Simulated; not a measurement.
Numerical settings for the americium ion Am58+, [Kr] 4d1. Method: Dirac Kohn-Sham, PBE, spin-unpolarised, spherical densities, finite nucleus; open shells fill j = l - 1/2 first; Fermi nuclear charge, rms radius 5.9048 fm; computed with a radial shooting solver on a logarithmic mesh with Libxc functionals. The defaults (mesh step 0.008 in ln r, mesh end at 40 bohr or more with all orbitals vanishing there, Anderson mixing 0.5 over 9 steps, a residual threshold with the energy settled to 1e-9 hartree or 1e-11 of itself, here a cap of 80 iterations) give E = -27816.177 hartree and 4d3/2 at -3607.2 eV in 13 iterations. Run on one thread of a shared host, so times are rough (Arm Neoverse N1): 0.12 s of CPU time, 0.12 s wall, 13 iterations on 2189 mesh points. Changes against that run (0 stands for a change within the tolerance of the run):

| setting | iterations | converged | E (mhartree) | e(4d3/2) (meV) | CPU (s) |
|---|---|---|---|---|---|
| mesh step in ln r 0.05 | 13 | yes | +0.454 | +0.762 | 0.04 |
| mesh step in ln r 0.003 | 15 | yes | 0 | 0 | 0.32 |
| mesh step in ln r 0.012 | 13 | yes | 0 | 0 | 0.09 |
| residual threshold 0.01 | 7 | yes | 0 | -7.56 | 0.09 |
| residual threshold 1e-05 | 9 | yes | 0 | -0.572 | 0.1 |
| mixing 1.5 | 14 | yes | 0 | 0 | 0.13 |
| linear mixing, mixing 0.05 | 80 | no | +15.6 | -1.62e+04 | 0.6 |
| linear mixing, mixing 0.8 | 15 | yes | 0 | 0 | 0.13 |
| mixing history 3 | 15 | yes | 0 | 0 | 0.13 |
| iteration cap 5 | 5 | no | 0 | -101 | 0.05 |

No run marked as converged misses the energy by more than 1 mhartree. A mesh that ends early acts as a hard wall.
